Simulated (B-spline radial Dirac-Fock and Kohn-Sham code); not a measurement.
## Binding energies of Lr³⁴⁺ at several levels of theory

System: Lr³⁴⁺, 1s2 2s2 2p6 3s2 3p6 3d10 4s2 4p6 4d10 4f14 5s2 5p6 5d1.

The density-functional columns are spherical, spin-unpolarised Dirac-Kohn-Sham results without Breit or QED terms: −ε is minus the orbital energy of the initial state and ΔSCF the difference of two total energies. The reference in the last column comes from Dirac-Fock (average of configuration) total-energy differences with a finite nucleus, the Breit interaction including its frequency dependence, and self-energy and vacuum-polarisation corrections. All numbers are from an atomic code on a B-spline grid, in eV; a selection of levels is shown. The Kohn-Sham columns are given as differences from the reference. For the 1s level of heavy atoms much of the gap between ΔSCF and the reference is the Breit and QED part, -1105.4 eV here; for other levels the error of the functional can be larger.

```csv
level,LDA −ε − DF,LDA ΔSCF − DF,Dirac-Fock
K (1s),+160.3,+1118.8,154064.0
L1 (2s),-198.3,+4.1,31198.8
L2 (2p1/2),-97.7,+167.7,30210.2
L3 (2p3/2),-175.6,+17.3,23464.3
M1 (3s),-146.7,-74.3,9024.7
M2 (3p1/2),-115.2,-37.0,8573.3
M3 (3p3/2),-121.1,-55.0,6956.8
M4 (3d3/2),-93.8,-16.4,6268.9
M5 (3d5/2),-98.5,-24.8,5968.8
N1 (4s),-91.9,-53.6,3236.8
N2 (4p1/2),-78.4,-39.5,3024.6
N3 (4p3/2),-77.2,-42.3,2568.8
N4 (4d3/2),-59.2,-23.5,2237.9
N5 (4d5/2),-59.0,-24.3,2157.4
N6 (4f5/2),-37.9,-0.9,1726.0
N7 (4f7/2),-38.7,-2.2,1703.5
O1 (5s),-29.0,-6.6,1482.2
O2 (5p1/2),-16.9,+5.3,1381.7
O3 (5p3/2),-18.1,+1.9,1237.0
"O4,5 (5d)",-16.2,+2.9,1083.3
```

Values without a named source are computed, but for edge energies of neutral atoms, which are taken from tables.
